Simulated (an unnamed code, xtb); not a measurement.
One start, two levels: W(O)2(OH)2 (intended: bonds 2 H–O, 4 O–W), bond O4-H5 stretched by 0.5 A.

```xyz
7

W     -0.0499     0.4091    -0.2223
O     -1.1736     0.7125    -1.4546
O      1.0595     1.6850    -0.1003
O      0.8686    -1.1691    -0.6011
H      1.6881    -2.2073    -1.2359
O     -0.9380     0.2117     1.4043
H     -1.4547     0.3580     2.2101
```
Charge 0, spin multiplicity 3.

With GFN2-xTB (xtb) the first stationary point (minimum) lies 309.4 kJ/mol below the start; it rearranges (lost O4–H5; formed W1–H5); point group C3v.

Q: What does PBE0/def2-TZVP with def2 ECPs, unrestricted (unnamed code) give from the same start?

A: A different structure: the first stationary point (very flat minimum (lowest mode 6i cm⁻¹; its symmetry is not resolved)) lies 81.2 kJ/mol below the start; it ends as separated HO4W + H (closest contact O4···H5 3.7 Å); point group C1.
Bond lengths (Å): W1–O2 1.717, W1–O3 1.708, W1–O4 1.874, W1–O6 1.877, O6–H7 0.960; angles (°): O2–W1–O3 110.2, O2–W1–O4 104.7, O2–W1–O6 110.2, O3–W1–O4 107.6, O3–W1–O6 111.3, O4–W1–O6 112.5, W1–O6–H7 127.4; closest contact between the pieces: O4···H5 3.66. Spin–orbit coupling is left out, which matters for heavy atoms. The multiplicity was held at 3; other spin states were not compared, and one may lie lower.
GFN2-xTB: This xTB method has no spin polarisation; the multiplicity only sets the occupations.
PBE0: Another start of this set ends 155.0 kJ/mol lower at this level (the intended structure, bonds 2 H–O, 4 O–W; C1).
PBE0: <S²> = 2.02.
PBE0: Which piece holds the spin is not read from the run.
PBE0: Distances between the pieces and their soft modes are only loosely converged. Bonds are judged by distance (1.2 times the sum of covalent radii, 1.32 for bridging hydrogen, 1.5 where pieces are held stiffly; atoms across a flat four-ring of two O, N, S or halogen bridges, and doubly bridged s-block atoms, are not joined).
